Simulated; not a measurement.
Th0.75+, 89.25 electrons, occupied as [Rn] 6d(up 1, down 1) 7s(up 1, down 0.25) (fractional occupations, a model configuration). Method: scalar-relativistic Kohn-Sham, SCAN, spin-polarised, spherical densities, finite nucleus; meta-GGA in the generalised Kohn-Sham scheme; Fermi nuclear charge, rms radius 5.7848 fm; computed with a radial shooting solver on a logarithmic mesh with Libxc functionals.

Normalised radial functions P(r) = r R(r), r in bohr:

```
   r/bohr * 6s up, o 6p down, + 7s down (the largest magnitude, 0.973, reaches the edge; | marks zero, & curves that meet)
 0.002329                             o+ *
 0.002733                             o+ *
 0.003207                             o+ *
 0.003734                             o+ *
 0.004381                             |& *
 0.005142                             |& *
 0.006034                             |& *
 0.007081                             |& *
 0.008309                             |& *
 0.009751                             |+o*
  0.01144                             |+&
  0.01332                             +* o
  0.01563                             &  o
  0.01835                            *+   o
  0.02153                           *+|   o
  0.02526                         *  +|   o
  0.02965                        *  + |   o
  0.03479                        *  + |   o
  0.04083                        *  + |   o
  0.04753                         * + |  o
  0.05578                          * +|o
  0.06546                            o&
  0.07681                          o  |+ *
  0.09014                        o    | +   *
   0.1058                       o     |  +   *
   0.1241                       o     |  +   *
   0.1457                         o   | + *
   0.1696                            o&
    0.199                       *   + |  o
   0.2335                    *    +   |      o
   0.2741                   *     +   |        o
   0.3216                       *   + |      o
   0.3774                             +* o
   0.4429                         o   |  +     *
   0.5198                   o         |    +        *
   0.6051                o            |    +         *
   0.7101                 o           |  +     *
   0.8333                       o   *+|
   0.9779                *      +     |  o
    1.148      *              +       |            o
    1.347  *                  +       |                   o
     1.58   *                    +    |                       o
    1.855        *                    |+                     o
    2.159              *              |     +             o
    2.534                    *        |           +  o
    2.973                        *    |         o    +
    3.489                           * |    o          +
    4.094                            *|  o           +
    4.805                             *o          +
    5.639                             &        +
    6.617                             &    +
    7.703                             &  +
     9.04                             &+
    10.61                             &
    12.45                             &
```

6s up: eigenvalue -50.728 eV, 5 radial nodes at r = 0.0160, 0.0655, 0.168, 0.372, 0.816 bohr, <r> = 1.54 bohr, 90 % of the charge inside 2.18 bohr. 6p down: eigenvalue -28.343 eV, 4 radial nodes at r = 0.0613, 0.174, 0.404, 0.927 bohr, <r> = 1.87 bohr, 90 % of the charge inside 2.69 bohr. 7s down: eigenvalue -7.553 eV, 6 radial nodes at r = 0.0160, 0.0654, 0.168, 0.369, 0.791, 1.82 bohr, <r> = 3.90 bohr, 90 % of the charge inside 5.63 bohr.

Time and hardware: the calculation behind this needed 0.29 s of wall time on one thread (processor not recorded).
